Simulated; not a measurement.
Reactions of C₃H₄BF (`C#CB(C)F`).

Program: an electronic-structure code. Geometries: PBE0-D4/def2-TZVP. ΔE: electronic, gas phase. CCSD(T)/CBS is the MP2 limit (def2-TZVPP, def2-QZVPP) plus CCSD(T) − MP2 in def2-TZVPP, frozen cores. This one scheme is used for every species. DFT in def2-TZVPP. For Mg, Se outer-core shells are correlated without core-valence functions, which leaves a few kJ/mol of doubt a bond. Scalar relativity is left out up to krypton. Each species was taken in one conformer, which may not be the lowest. Close contacts that the SMILES don't draw, and that count in the energies: Al···F 2.01 Å in `CB(F)[NH][AlH2]`.

```csv
reaction,CCSD(T)/CBS(def2) (kJ/mol)
`C#CB(C)F` + `[SH][Mg][Cl]` → `C[S][Mg][Cl]` + `C#CBF`,88
`C#CB(C)F` + `CCl` → `CB(F)CCl` + `C#C`,45
`C#CB(C)F` + `BS` → `CBS` + `C#CBF`,8
`C#CB(C)F` + H₂ → `C#CBF` + CH₄,-12
`C#CB(C)F` + `[NH2][AlH2]` → `CB(F)[NH][AlH2]` + `C#C`,-74
`C#CB(C)F` + H₂Se → `CB(F)[SeH]` + `C#C`,?
`C#CB(C)F` + `C#C` → `C#CC#C` + `CBF`,47
`C#CB(C)F` + `BNC` → `BN(C)B(C)F` + `C#C`,?
`C#CB(C)F` + `C[SeH]` → `C[Se]B(C)F` + `C#C`,-24
`C#CB(C)F` + H–F → `C#CB(F)F` + CH₄,?
```

(1) Fill in the missing values. (An estimate is asked.)

Largest T1 diagnostic: 0.015, for `BS`.

Answers

(1) The program gave: `C#CB(C)F` + H₂Se → `CB(F)[SeH]` + `C#C`: -22.3 kJ/mol; `C#CB(C)F` + `BNC` → `BN(C)B(C)F` + `C#C`: -43.1 kJ/mol; `C#CB(C)F` + H–F → `C#CB(F)F` + CH₄: -139.2 kJ/mol.

Wall-clock times of runs on species here (2 to 14 atoms): PBE0-D4/def2-TZVPP single point (23 runs), 0.05 to 6 s each; PBE0-D4/def2-TZVP vibrational analysis (22 runs), 0.15 s to 5.4 min each. They ran on 2 to 4 threads of various AMD EPYC and Arm Neoverse processors (where recorded). Some hosts were shared, and the program was a development build.
